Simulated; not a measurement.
Relaxation of [SbCl2]+ (multiplicity 1). Method: r2SCAN/def2-TZVP with def2 ECPs, unrestricted as run.

Input:
```yaml
crystal:
  periodic: [false, false, false]
  atoms:
    - { symbol: Sb, position_ang: [0.6072, -0.0393, 0.7834] }
    - { symbol: Cl, position_ang: [1.0424, 0.3036, -1.4895] }
    - { symbol: Cl, position_ang: [-1.6495, -0.2643, 0.7061] }
basis:
  gaussian: { orbitals: def2-TZVP }
hamiltonian:
  xc: r2scan
total_charge: 1
magnetization:
  spin_polarized: true
  initial_magnetization: 0
relax:
  f_tol: 0.004
  max_steps: 150
  escape_saddle: false
```

Output:

```
[...]
integrals: 0.05 GiB planned
895 factors; their error is unknown
mean field: 0.48 GiB planned
mean field evaluation 1: about -31572.5879 eV, gradient 3.2e1 eV
mean field evaluation 2: about -31530.1202 eV, gradient 8.7e1 eV
mean field evaluation 4: about -31577.6130 eV, gradient 1.1e1 eV
mean field evaluation 8: about -31578.3049 eV, gradient 7.0e-2 eV
mean field evaluation 16: about -31578.2963 eV, gradient 3.4e-5 eV
mean field -31578.29629628 eV, -1160.4809843502 hartree, gradient 3.5e-5 eV, S^2 0.000000; 0 other end points of the search recorded, 0 dependent functions left out
the calculation of the forces begins
reference -31578.29630674 eV, -1160.4809847347 hartree; 28, 28 occupied and 96, 96 virtual orbitals, 895 factors
relax step   1: F+E_penalty+E_count = -31578.29629628 eV  Δ(F+E_penalty+E_count) = +0.000e0 eV  max|allowed force component| = 1.207e0 eV/Å  Δτ_max = 0.0000 Å  (36 SCF iters, accepted)
these checks for a lower state are left out or cut short: starts, cluster_reference, orbital_swaps, neighbouring_geometries, increment
integrals: 0.05 GiB planned
895 factors; their error is unknown
mean field: 0.48 GiB planned
mean field -31578.34085612 eV, -1160.4826218943 hartree, gradient 1.1e-5 eV, S^2 0.000000; 0 other end points of the search recorded, 0 dependent functions left out
the calculation of the forces begins
reference -31578.34086634 eV, -1160.4826222696 hartree; 28, 28 occupied and 96, 96 virtual orbitals, 895 factors
relax step   2: F+E_penalty+E_count = -31578.34085612 eV  Δ(F+E_penalty+E_count) = -4.456e-2 eV  max|allowed force component| = 4.936e-1 eV/Å  Δτ_max = 0.0619 Å  (39 SCF iters, accepted)
these checks for a lower state are left out or cut short: starts, cluster_reference, orbital_swaps, neighbouring_geometries, increment
integrals: 0.05 GiB planned
895 factors; their error is unknown
mean field: 0.48 GiB planned
mean field evaluation 32: about -31578.3480 eV, gradient 8.8e-6 eV
mean field -31578.34797028 eV, -1160.4828833347 hartree, gradient 8.9e-6 eV, S^2 0.000000; 0 other end points of the search recorded, 0 dependent functions left out
the calculation of the forces begins
reference -31578.34798056 eV, -1160.4828837124 hartree; 28, 28 occupied and 96, 96 virtual orbitals, 895 factors
relax step   3: F+E_penalty+E_count = -31578.34797028 eV  Δ(F+E_penalty+E_count) = -7.114e-3 eV  max|allowed force component| = 1.667e-2 eV/Å  Δτ_max = 0.0198 Å  (41 SCF iters, accepted)
these checks for a lower state are left out or cut short: starts, cluster_reference, orbital_swaps, neighbouring_geometries, increment
integrals: 0.05 GiB planned
895 factors; their error is unknown
mean field: 0.48 GiB planned
mean field -31578.34801200 eV, -1160.4828848680 hartree, gradient 8.8e-6 eV, S^2 0.000000; 0 other end points of the search recorded, 0 dependent functions left out
the calculation of the forces begins
reference -31578.34802228 eV, -1160.4828852458 hartree; 28, 28 occupied and 96, 96 virtual orbitals, 895 factors
relax step   4: F+E_penalty+E_count = -31578.34801200 eV  Δ(F+E_penalty+E_count) = -4.172e-5 eV  max|allowed force component| = 7.145e-3 eV/Å  Δτ_max = 0.0046 Å  (41 SCF iters, accepted)
these checks for a lower state are left out or cut short: starts, cluster_reference, orbital_swaps, neighbouring_geometries, increment
integrals: 0.05 GiB planned
895 factors; their error is unknown
mean field: 0.48 GiB planned
mean field -31578.34802179 eV, -1160.4828852277 hartree, gradient 8.9e-6 eV, S^2 0.000000; 0 other end points of the search recorded, 0 dependent functions left out
the calculation of the forces begins
reference -31578.34803207 eV, -1160.4828856054 hartree; 28, 28 occupied and 96, 96 virtual orbitals, 895 factors
relax step   5: F+E_penalty+E_count = -31578.34802179 eV  Δ(F+E_penalty+E_count) = -9.788e-6 eV  max|allowed force component| = 1.565e-4 eV/Å  Δτ_max = 0.0014 Å  (31 SCF iters, accepted)
integrals: 0.05 GiB planned
895 factors; their error is unknown
mean field: 0.48 GiB planned
mean field evaluation 64: about -31578.3480 eV, gradient 1.9e-3 eV
mean field -31578.34802179 eV, -1160.4828852277 hartree, gradient 8.6e-6 eV, S^2 0.000000; 1 other end points of the search recorded, 0 dependent functions left out
the calculation of the forces begins
reference -31578.34803207 eV, -1160.4828856054 hartree; 28, 28 occupied and 96, 96 virtual orbitals, 895 factors
Total energy: -31578.34803207 eV, -1160.4828856054 hartree
Atom 0 at     0.610843    -0.034469     0.749398 Å, force    -0.000084     0.000005    -0.000108 eV/Å
Atom 1 at     1.027233     0.296593    -1.448048 Å, force     0.000156     0.000021    -0.000037 eV/Å
Atom 2 at    -1.637976    -0.262124     0.698650 Å, force    -0.000073    -0.000027     0.000144 eV/Å
Dipole moment:     0.267182    -0.015084     0.327855 e Å
```

Vibrations at the relaxed geometry, end of the output:

```
the calculation of the forces begins
reference -31578.34792691 eV, -1160.4828817411 hartree; 28, 28 occupied and 96, 96 virtual orbitals, 895 factors
these checks for a lower state are left out or cut short: stability, starts, cluster_reference, orbital_swaps, neighbouring_geometries, increment
integrals: 0.05 GiB planned
895 factors; their error is unknown
mean field: 0.48 GiB planned
mean field -31578.34791974 eV, -1160.4828814776 hartree, gradient 3.5e-6 eV, S^2 0.000000; 0 other end points of the search recorded, 0 dependent functions left out
the calculation of the forces begins
reference -31578.34793003 eV, -1160.4828818557 hartree; 28, 28 occupied and 96, 96 virtual orbitals, 895 factors
Total energy: -31578.34795707 eV, -1160.4828828494 hartree
Atom 0 at     0.610843    -0.034469     0.749398 Å, force     0.000965     0.000043     0.000440 eV/Å
Atom 1 at     1.027233     0.296593    -1.448048 Å, force    -0.000171     0.000010    -0.000216 eV/Å
Atom 2 at    -1.637976    -0.262124     0.698650 Å, force    -0.000794    -0.000053    -0.000224 eV/Å
Dipole moment:     0.267187    -0.015084     0.327856 e Å
Vibrations: 144.08 419.49 430.10 cm⁻¹, zero-point energy 0.061600 eV
```

Outcome: the intended bonds are there, in a shape that is bent, 100°; minimum. Spin–orbit coupling is left out, which matters for heavy atoms. No other multiplicity that converged ends lower. <S²> = 0.00. Bonds are judged by distance (1.2 times the sum of covalent radii, 1.32 for bridging hydrogen, 1.5 where pieces are held stiffly; atoms across a flat four-ring of two O, N, S or halogen bridges, and doubly bridged s-block atoms, are not joined).
